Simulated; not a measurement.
Reaction (ligand exchange at the Si–Se bond): `C[Se][SiH2]O` + H₂Se → `O[SiH2][SeH]` + `C[SeH]`

Program: an electronic-structure code. Geometries: PBE0-D4/def2-TZVP. ΔE: electronic, gas phase. CCSD(T)/CBS is the MP2 limit (def2-TZVPP, def2-QZVPP) plus CCSD(T) − MP2 in def2-TZVPP, frozen cores. DFT in def2-TZVPP. For Se outer-core shells are correlated without core-valence functions, which leaves a few kJ/mol of doubt a bond. Scalar relativity is left out up to krypton. One conformer a species, not always the lowest.

```csv
level,ΔE (kJ/mol)
PBE-D4,-3.1
ωB97X-V,-3.7
HF/def2-QZVPP,-8.1
MP2/CBS(def2),-2.5
```

Q: What does CCSD(T)/CBS give? (An estimate is asked.)

A: The calculation gave: -2.9 kJ/mol. The listed levels differ from it by -0.2, -0.8, -5.2, 0.4 kJ/mol.

Largest T1 diagnostic among the species: 0.010.

The D4 term adds +4.2 kJ/mol with B3LYP and +2.5 kJ/mol with PBE0; it sums over pairs of atoms, weighted by their polarisabilities, and B3LYP, whose exchange is more repulsive, gets the larger term. In def2-TZVPP, CCSD(T) changes the Hartree–Fock value by +4.7 kJ/mol (the triples alone add +0.8 kJ/mol) and MP2 changes it by +5.2 kJ/mol.

B3LYP here is the variant with VWN-RPA as its local correlation; programs differ in this.

CCSD(T)/CBS has its own doubt, a few kJ/mol and more with outer-core shells, so smaller differences from it don't rank the levels.

Wall-clock times of runs on species here (3 to 10 atoms): PBE-D4/def2-TZVPP single point (4 runs), 0.8 to 2.6 s each on 2 to 4 threads; PBE0-D4/def2-TZVP vibrational analysis (3 runs), 4.5 to 97 s each on 2 threads. They ran on various AMD EPYC and Arm Neoverse processors (where recorded). Some hosts were shared, and the program was a development build.
